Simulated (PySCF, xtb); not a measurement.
In2(mu-NH2)2(Cl)4 (Cl₄H₄In₂N₂), SMILES [NH2][In]([Cl])[Cl].[NH2][In]([Cl])[Cl] (of the two monomers; the molecule is their bridged dimer), neutral, multiplicity 1. The values are those of a single conformer.

Harmonic wavenumbers (cm⁻¹) from GFN2-xTB (xtb) at its own minimum, in rising order: 23, 33, 59, 60, 67, 74, 77, 94, 110, 127, 278, 285, 300, 309, 342, 345, 359, 375, 380, 454, 645, 660, 738, 755, 1429, 1430, 3313, 3315, 3318, 3320.

Problem. What does B3LYP-D3(BJ)/def2-SVP (PySCF) give at its own minimum? (The exact figures need the calculation; the answer reports its results.)

Solution. 23, 40, 48, 69, 81, 83, 84, 120, 142, 160, 341, 351, 381, 383, 388, 425, 438, 496, 531, 601, 791, 819, 828, 843, 1532, 1542, 3483, 3484, 3566, 3566. Paired by order, the mean absolute difference is 86 cm⁻¹ and the zero-point energies are 33.0 and 36.7 kcal/mol.
